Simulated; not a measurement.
All-electron atom: Fl I in [Rn] 5f14 6d10 7s2 7p2 (a chosen configuration; the ground configuration is not known).

Method: Dirac Kohn-Sham, BLYP, spin-unpolarised, spherical densities, finite nucleus; open shells are shared between the two j in proportion to 2j + 1; Fermi nuclear charge, rms radius 6.1 fm (estimated from 0.836 A^(1/3) + 0.57 fm); computed with a radial shooting solver on a logarithmic mesh with Libxc functionals.

Energy parts (eV):
part                       energy
total                 -1353709.97
kinetic                1973461.59
electron-nucleus      -3786556.87
Hartree                 479288.43
exchange-correlation    -19903.11

Orbitals (lengths in bohr, moments of r in powers of bohr; r(max) is where P^2 peaks; r(90%) holds 90 % of the orbital's charge):
| orbital | occ. | eigenvalue (eV) | r(max) | r(90%) |
|---|---|---|---|---|
| 1s1/2 | 2 | -200933.4 | 0.005021 | 0.0182 |
| 2s1/2 | 2 | -41187.48 | 0.03342 | 0.0631 |
| 2p1/2 | 2 | -40237.97 | 0.02144 | 0.0528 |
| 2p3/2 | 4 | -28222.25 | 0.03384 | 0.0713 |
| 3s1/2 | 2 | -11080.94 | 0.09661 | 0.154 |
| 3p1/2 | 2 | -10593.25 | 0.08752 | 0.146 |
| 3p3/2 | 4 | -7679.562 | 0.1115 | 0.180 |
| 3d3/2 | 4 | -6893.013 | 0.08411 | 0.159 |
| 3d5/2 | 6 | -6407.070 | 0.08989 | 0.167 |
| 4s1/2 | 2 | -3192.798 | 0.2142 | 0.319 |
| 4p1/2 | 2 | -2948.813 | 0.2081 | 0.316 |
| 4p3/2 | 4 | -2113.990 | 0.2518 | 0.377 |
| 4d3/2 | 4 | -1729.953 | 0.2377 | 0.373 |
| 4d5/2 | 6 | -1597.901 | 0.2488 | 0.389 |
| 4f5/2 | 6 | -1094.568 | 0.2028 | 0.370 |
| 4f7/2 | 8 | -1055.491 | 0.2074 | 0.377 |
| 5s1/2 | 2 | -843.0455 | 0.4258 | 0.616 |
| 5p1/2 | 2 | -732.1450 | 0.4286 | 0.629 |
| 5p3/2 | 4 | -489.9913 | 0.5100 | 0.750 |
| 5d3/2 | 4 | -327.3320 | 0.5254 | 0.804 |
| 5d5/2 | 6 | -293.5004 | 0.5479 | 0.840 |
| 5f5/2 | 6 | -100.6129 | 0.5840 | 1.000 |
| 5f7/2 | 8 | -93.2403 | 0.5961 | 1.02 |
| 6s1/2 | 2 | -160.3373 | 0.8380 | 1.24 |
| 6p1/2 | 2 | -119.2218 | 0.8755 | 1.33 |
| 6p3/2 | 4 | -66.6395 | 1.067 | 1.66 |
| 6d3/2 | 4 | -19.2956 | 1.257 | 2.21 |
| 6d5/2 | 6 | -14.9786 | 1.333 | 2.40 |
| 7s1/2 | 2 | -15.0772 | 1.895 | 3.17 |
| 7p1/2 | 0.666667 | -6.5260 | 2.215 | 4.09 |
| 7p3/2 | 1.33333 | -2.4951 | 3.120 | 6.20 |

The highest occupied level is 7p3/2 at -2.495 eV. The electron density at the nucleus is 4.197e+07 e/bohr^3.

Time and hardware: the run behind this took 0.23 s of wall time on one thread of Arm Neoverse V2. The host was shared with other jobs.
